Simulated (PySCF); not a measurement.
Someone meant to run HF/6-31G** run with PySCF on zinc atom (Zn), singlet.

PySCF was given this input:
```python
from pyscf import gto, scf

mol = gto.Mole()
mol.atom = '''
    Zn    0.00000000    0.00000000    0.00000000
'''
mol.basis = '6-31g**'
mol.verbose = 4
mol.build()

mf = scf.RHF(mol)
mf.kernel
print('E =', mf.e_tot)
```

It wrote (shortened):

```
PySCF version 2.14.0

[INPUT] verbose = 4
[INPUT] num. atoms = 1
[INPUT] num. electrons = 30
[INPUT] charge = 0
[INPUT] spin (= nelec alpha-beta = 2S) = 0
[INPUT] symmetry False subgroup None
[INPUT] Mole.unit = angstrom
[INPUT] Symbol           X                Y                Z      unit          X                Y                Z       unit  Magmom
[INPUT]  1 Zn     0.000000000000   0.000000000000   0.000000000000 AA    0.000000000000   0.000000000000   0.000000000000 Bohr   0.0

nuclear repulsion = 0
number of shells = 12
number of NR pGTOs = 97
number of NR cGTOs = 34
basis = 6-31g**
ecp = {}
E = 0
```

Question: What went wrong, and how is it mended?

Answer: mf.kernel was named but not called. No SCF is run; the script ends without an error and prints an energy of 0. Mend: mf.kernel().
```diff
 mf = scf.RHF(mol)
-mf.kernel
-print('E =', mf.e_tot)
+mf.kernel()
```
The mended run converges to -1777.48110 Eh.
